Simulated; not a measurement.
Reactions of `C=C(Cl)CC`.

Program: an electronic-structure code. Geometries: PBE0-D4/def2-TZVP. ΔE: electronic, gas phase. CBS: MP2 limit from def2 TZ/QZ plus the TZ coupled-cluster correction, frozen cores. This one scheme is used for every species. DFT in def2-TZVPP. Elements past krypton have def2 core potentials. For Ga, I, Sn outer-core shells are correlated without core-valence functions, which leaves a few kJ/mol of doubt a bond. Scalar relativity is left out up to krypton. One conformer a species, not always the lowest.

```json
{"reaction": "`C=C(Cl)CC` + `[CH2]1[O][SnH2]1` → `[CH3][SnH]1[CH2][O]1` + `C=C(C)Cl`", "CCSD(T)/CBS(def2) (kJ/mol)": "-37"}
{"reaction": "`C=C(Cl)CC` + CH₃OH → `C=C(Cl)OC` + `CC`", "CCSD(T)/CBS(def2) (kJ/mol)": "31"}
{"reaction": "`C=C(Cl)CC` + `CC(C)S` → `CCSC(C)C` + `C=CCl`", "CCSD(T)/CBS(def2) (kJ/mol)": "?"}
{"reaction": "`C=C(Cl)CC` + `BS` → `BSC(=C)Cl` + `CC`", "CCSD(T)/CBS(def2) (kJ/mol)": "26"}
{"reaction": "`C=C(Cl)CC` + `F[SiH2]I` → `CC[SiH](F)I` + `C=CCl`", "CCSD(T)/CBS(def2) (kJ/mol)": "-28"}
{"reaction": "`C=C(Cl)CC` + `[OH][Ga]([Cl])[Cl]` → `C[O][Ga]([Cl])[Cl]` + `C=C(C)Cl`", "CCSD(T)/CBS(def2) (kJ/mol)": "?"}
{"reaction": "`C=C(Cl)CC` + SiH₄ → `C=C([SiH3])CC` + HCl", "CCSD(T)/CBS(def2) (kJ/mol)": "-42"}
```

(1) Fill in the missing values. (An estimate is asked.)

Largest T1 diagnostic: 0.019, for `[CH2]1[O][SnH2]1`.

## Answers

(1) Computed: `C=C(Cl)CC` + `CC(C)S` → `CCSC(C)C` + `C=CCl`: +25.4 kJ/mol; `C=C(Cl)CC` + `[OH][Ga]([Cl])[Cl]` → `C[O][Ga]([Cl])[Cl]` + `C=C(C)Cl`: +60.6 kJ/mol.

Wall times of runs on species here (2 to 18 atoms): PBE0-D4/def2-TZVPP single point (19 runs), 0.2 to 10 s each on 2 to 4 threads, plus one NVIDIA H100 GPU for one of the runs; PBE0-D4/def2-TZVP vibrational analysis (15 runs), 1.5 s to 2.9 min each on 2 to 4 threads. They ran on various AMD EPYC, Arm Neoverse and Intel Xeon processors (where recorded). Some hosts and some GPUs were shared with other jobs. The program was a development build.
